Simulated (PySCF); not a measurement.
Computed structure and properties of No(NC)2

System: No(NC)2 (singlet); start: displaced along the imaginary mode (C2v). Method: PySCF 2.14.0, RKS PBE0, No Stuttgart RSC 1997 with ECP60, N def2-SVP, C def2-SVP; non-relativistic Hamiltonian with scalar-relativistic core potentials where named; density fitting; no spin-orbit coupling.

Input of the relaxation:

```python
mol = gto.M(atom='''
No     0.03080    -0.00165    -0.00000
N     -0.24964     0.01337     2.30442
C     -0.04120     0.00221     3.48577
N     -0.24964     0.01337    -2.30442
C     -0.04120     0.00221    -3.48577''',
    basis={'No': 'Stuttgart RSC 1997', 'N': 'def2-SVP', 'C': 'def2-SVP'},
    ecp={'No': 'Stuttgart RSC 1997'},
    charge=0, spin=0)
mf = dft.RKS(mol, xc='PBE0')
mf.grids.atom_grid = (50, 194)  # f atoms: unpruned, at least (60, 302)
mf = mf.density_fit()  # fitting sets: No AutoAux, N def2-universal-JKFIT, C def2-universal-JKFIT
mf.conv_tol = 1e-08; mf.max_cycle = 55
mf.kernel(dm0)  # dm0: converged density of the start geometry
# quasi-Newton relaxation in Cartesian coordinates to a largest gradient under 0.00045 Eh/bohr, steps kept in the point group
```

Run from Python with OMP_NUM_THREADS=4; the lines above give its settings. Where DIIS fails, smearing, a level shift and second-order steps follow.
It took 2.1 min on 4 threads of Intel(R) Xeon(R) Platinum 8488C (Sapphire Rapids), with other jobs on the host, from the converged density of the start.

Course of the relaxation:

| step | energy above end (eV) | largest force component within the symmetry (eV/Å) |
| --- | --- | --- |
| 0 | 0.3917 | 1.862 |
| 1 | 0.3671 | 2.131 |
| 2 | 0.3110 | 0.307 |
| 3 | 0.2537 | 1.327 |
| 4 | 0.1947 | 2.404 |
| 5 | 0.1091 | 1.115 |
| 6 | 0.0600 | 0.439 |
| 7 | 0.0467 | 0.288 |
| 17 | 0.0017 | 0.029 |
| 18 | 0.0009 | 0.037 |
| 19 | 0.0005 | 0.214 |
| 20 | 0.0001 | 0.018 |
| 21 | 0.0000 | 0.015 |
| 22 | 0.0000 | 0.013 |
(The steps between are left out.)

Relaxed geometry (C2v):

```xyz
5

No    1.0218   -0.0547    0.0000
N    -0.1512    0.0081    1.8912
C    -0.6351    0.0340    2.9688
N    -0.1512    0.0081   -1.8912
C    -0.6351    0.0340   -2.9688
```

```tsv
contact	Å
No1–N2 (NC)	2.226
No1–N4 (NC)	2.226
```

On the finer grid (75, 302):

```json
{
  "HOMO": "-7.54 eV",
  "LUMO": "-2.64 eV",
  "Dipole about the centre of mass": "8.48 D",
  "Set of Mulliken populations of No1 outside the core potential": "s 4.31, p 12.08, d 10.52, f 13.97",
  "D3(BJ) dispersion energy (not in the energies)": "-0.111 eV"
}
```

```json
{"atom": "No1", "Mulliken (e)": "1.12", "Löwdin (e)": "0.81", "spin (e)": "0.00"}
{"atom": "N2", "Mulliken (e)": "-0.35", "Löwdin (e)": "-0.25", "spin (e)": "0.00"}
{"atom": "C3", "Mulliken (e)": "-0.21", "Löwdin (e)": "-0.15", "spin (e)": "0.00"}
{"atom": "N4", "Mulliken (e)": "-0.35", "Löwdin (e)": "-0.25", "spin (e)": "0.00"}
{"atom": "C5", "Mulliken (e)": "-0.21", "Löwdin (e)": "-0.15", "spin (e)": "0.00"}
```

No frequency check is given for this geometry.

Taking off one NC (charge -1, singlet; the rest: singlet) in vacuum, both parts rigid, costs 7.62 eV; the small basis without counterpoise inflates it. Most of it is the attraction of opposite charges; other ways to part are cheaper, and one spin state was tried for the rest.

Rigid scan of NC along the line from its metal:

| distance to N2 (Å) | energy (eV) |
| --- | --- |
| 1.93 | 0.785 |
| 2.03 | 0.302 |
| 2.13 | 0.066 |
| 2.23 | 0.000 |
| 2.33 | 0.051 |
| 2.43 | 0.179 |
| 2.63 | 0.566 |
| 2.93 | 1.252 |
| 3.33 | 2.095 |
| 3.83 | 2.888 |

One start shape was tried, so this needn't be the lowest isomer.
